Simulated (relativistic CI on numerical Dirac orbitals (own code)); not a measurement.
# Slater and spin-orbit integrals, Ts L

These numbers are calculated, not measured: Dirac-Coulomb-Breit CI, separate exchange-only KLI orbitals for each configuration, model QED (radiative potential, 1s self-energy scaled to tabulated hydrogen-like ionisation energies up to Z = 110 and extrapolated), unscaled Slater integrals (own radial code, finite nucleus).

Slater integrals F^k, G^k are unscaled and averaged over j, outside the closed core [Kr] 4d10 4f14; ζ comes from projecting the Hamiltonian with its Breit term on Σ l·s of the shell.

- 5s²5p⁵5d: ζ(5p) = 1.9102e+06, F^2(5p,5d) = 222910, G^1(5p,5d) = 269140, G^3(5p,5d) = 172900, ζ(5d) = 179260 cm⁻¹; <r>(5p) = 0.4355, <r^2>(5p) = 0.2136, <r>(5d) = 0.47, <r^2>(5d) = 0.2491 (bohr units).
- 5s²5p⁵5f: ζ(5p) = 1.9119e+06, F^2(5p,5f) = 217290, G^2(5p,5f) = 199820, G^4(5p,5f) = 141070, ζ(5f) = 35619 cm⁻¹; <r>(5p) = 0.4356, <r^2>(5p) = 0.2137, <r>(5f) = 0.4807, <r^2>(5f) = 0.2624 (bohr units).
- 5s5p⁶5d: G^2(5s,5d) = 193710, ζ(5d) = 178940 cm⁻¹; <r>(5s) = 0.392, <r^2>(5s) = 0.1719, <r>(5d) = 0.4698, <r^2>(5d) = 0.249 (bohr units).

Averages of the first 10 configurations, taken without configuration mixing, which lowers the lowest level and can move excited configurations by several eV; other configurations of the list can lie among them:

```tsv
Configuration	Parity	States	Average energy above the lowest level (eV)
5s²5p⁶	even	1	0.1
5s²5p⁵5d	odd	60	338.2
5s²5p⁵5f	even	84	605.7
5s5p⁶5d	even	20	710.1
5s²5p⁵5g	odd	108	842.6
5s5p⁶5f	odd	28	978.2
5s²5p⁵6s	odd	12	710.3
5s5p⁶5g	even	36	1215.0
5p⁶5d²	even	45	1425.4
5p⁵5d³	odd	720	1761.6
```

Time and hardware: the calculation behind this took 2.1 s on one thread of Arm Neoverse N1. The host was shared with other jobs.
